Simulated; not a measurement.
Species: Th II. Configuration: [Hg] 6p5 6d2 7s2 (not the ground configuration). Calculated with a radial shooting solver on a logarithmic mesh with Libxc functionals: Dirac Kohn-Sham, LDA (Slater exchange, Perdew-Wang correlation), spin-unpolarised, spherical densities, finite nucleus; open shells fill j = l - 1/2 first; Fermi nuclear charge, rms radius 5.7848 fm.

Normalised radial functions P(r) = r R(r) (large component), r in bohr:

```
   r/bohr * 5d5/2, o 6d3/2, + 7s1/2 (the largest magnitude, 1.18, reaches the edge; | marks zero, & curves that meet)
0.0005596                             &
0.0007645                             &
 0.001053                             &+
 0.001438                             &+
 0.001981                             &+
 0.002706                             &+
 0.003697                             &+
 0.005091                             &+
 0.006955                             &+
 0.009578                             &+
  0.01309                             &
  0.01788                             &*
  0.02462                            +|o*
  0.03363                           + |o *
  0.04632                           + | o   *
  0.06327                             +  o     *
  0.08644                             | +o       *
    0.119                             | &     *
   0.1626                             &
    0.224                  *      o+  |
    0.306              *          o+  |
    0.418                         *   o +
   0.5756                             |    +o        *
   0.7864                             +      o                   *
    1.083                      +      |o                     *
     1.48                    o  +     |           *
    2.021              o              |   &
    2.784               o             |*           +
    3.803                    o        *            +
    5.237                         o   *       +
    7.154                            o* +
    9.774                             &
```

5d5/2: eigenvalue -97.381 eV, 2 radial nodes at r = 0.163, 0.449 bohr, <r> = 0.941 bohr, 90 % of the charge inside 1.37 bohr. 6d3/2: eigenvalue -10.782 eV, 3 radial nodes at r = 0.157, 0.423, 1.10 bohr, <r> = 2.71 bohr, 90 % of the charge inside 4.05 bohr. 7s1/2: eigenvalue -10.635 eV, 6 radial nodes at r = 0.0160, 0.0656, 0.168, 0.370, 0.791, 1.79 bohr, <r> = 3.63 bohr, 90 % of the charge inside 5.18 bohr.

The calculation behind this needed 0.2 s of wall time on one thread (processor not recorded).
